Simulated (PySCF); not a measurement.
Species: Au(NCMe)(SH), C2H4AuNS (singlet state).
Bonds: Au1–N2, Au1–S8, N2–C3, C3–C4. Hydrogens: H5, H6, H7 on C4; H9 on S8.

Level of theory: PBE0-D3(BJ)/def2-SVP geometry optimisation, gas phase, def2 core potentials past Kr in PySCF.

Question: What internal coordinates does the optimisation give?

Answer: 
```
               bond  length (pm)
             Au1–N2        202.6
             Au1–S8        226.8
              N2–C3        115.3
              C3–C4        144.7
C4–H5, C4–H6, C4–H7        110.0
              S8–H9        135.3
```

Bonds in one row agree within 1 pm and their mean is given. A selection of angles:
```
    angle  degrees
N2–Au1–S8    178.1
Au1–N2–C3    179.4
 N2–C3–C4    179.9
 C3–C4–H5    109.8
 H5–C4–H6    109.0
Au1–S8–H9     96.3
```

The 5 heavy atoms lie on one line within 0.05 Å. Au1 (gold bonded to N and S) is linear (angle 178.1°).

Point group: near Cs, missed by 0.15 Å at most; the miss may be what the optimiser left on a soft mode. Not checked by PBE0-D3(BJ)/def2-SVP frequencies.

Hardware: Intel Xeon 6975P-C, one thread (shared host). Cost: 23 s, 0.47 GiB resident at most. This is the geometry optimisation.
